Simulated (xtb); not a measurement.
Input for xtb:
```
$ xtb mol.xyz --gfn 2 --chrg 1 --opt vtight --json

# file mol.xyz
6

O     -0.61180195    -0.41789578     0.12107375
C      0.42696325     0.45483548     0.10261156
O      1.62606988     0.09238042     0.15643338
H     -0.22615810    -1.36040573     0.11197385
H      0.13822940     1.46003150     0.08557817
H     -1.29188613    -0.29429709    -0.51336461
```

Q: What is the computed total energy at the end of the optimisation (GFN2-xTB (xtb))?

A: -11.2666 Eh

Q: Estimate the HOMO-LUMO gap that GFN2-xTB returns for this input.

A: 5.31 eV
